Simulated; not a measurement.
Species: the thulium ion Tm+. Configuration: [Xe] 4f13 6s1.

All-electron calculation, Dirac Kohn-Sham, LDA (Slater exchange, Perdew-Wang correlation), spin-unpolarised, spherical densities, point nucleus; open shells are shared between the two j in proportion to 2j + 1. Program: a radial shooting solver on a logarithmic mesh with Libxc functionals.

Energy parts (hartree):
part                       energy
total                 -13573.4521
kinetic                15029.2262
electron-nucleus      -33639.8825
Hartree                 5315.3989
exchange-correlation    -278.1947

Orbitals (lengths in bohr, moments of r in powers of bohr; r(max) is where P^2 peaks):
orbital     occ.  eigenvalue (hartree)   r(max)       <r^4>      <r>
1s1/2          2             -2174.586  0.01262   8.095e-07  0.02002
2s1/2          2             -366.9191  0.07212   0.0001246  0.08434
2p1/2          2             -349.8459  0.05403  0.00007598  0.07010
2p3/2          4             -313.8629  0.06036   0.0001048  0.07749
3s1/2          2             -82.63073   0.2037    0.004710   0.2207
3p1/2          2             -75.10568   0.1913    0.004210   0.2104
3p3/2          4             -67.51007   0.2045    0.005348   0.2243
3d3/2          4             -54.63357   0.1610    0.003732   0.1974
3d5/2          6             -52.97214   0.1647    0.004017   0.2017
4s1/2          2             -16.45324   0.4648      0.1147   0.4980
4p1/2          2             -13.42870   0.4664      0.1282   0.5063
4p3/2          4             -11.70668   0.4947      0.1639   0.5385
4d3/2          4              -6.72344   0.4961      0.2264   0.5654
4d5/2          6              -6.41022   0.5053      0.2455   0.5768
4f5/2    5.57143              -0.39406   0.4922       2.761   0.7940
4f7/2    7.42857              -0.34995   0.4978       3.353   0.8162
5s1/2          2              -2.21435    1.091       4.398    1.230
5p1/2          2              -1.39584    1.191       7.764    1.391
5p3/2          4              -1.18343    1.282       10.83    1.508
5d3/2          0              -0.25814    1.942       161.2    2.716
5d5/2          0              -0.24754    2.014       183.5    2.811
6s1/2          1              -0.34697    3.080       301.9    3.541
6p1/2          0              -0.21999    3.845       744.9    4.424
6p3/2          0              -0.20252    4.117       940.2    4.703

The highest occupied level is 6s1/2 at -9.441 eV. The density falls to 0.001 e/bohr^3 at r = 4.34 bohr. For comparison, the ionisation energy in NIST's Atomic Spectra Database is 12.07 eV (semi-empirical). In exact Kohn-Sham theory the highest level is minus the ionisation energy, but local and semilocal functionals leave it too shallow, through self-interaction and a potential that decays too fast; potentials with the right tail come closer.

Beside tabulated values, note that spin-unpolarised runs miss the spin-polarisation part of the exchange energy of open shells.

Timing: the calculation behind this needed 0.29 s of wall time on one thread of Arm Neoverse N1. The host was shared, so the time is rough.
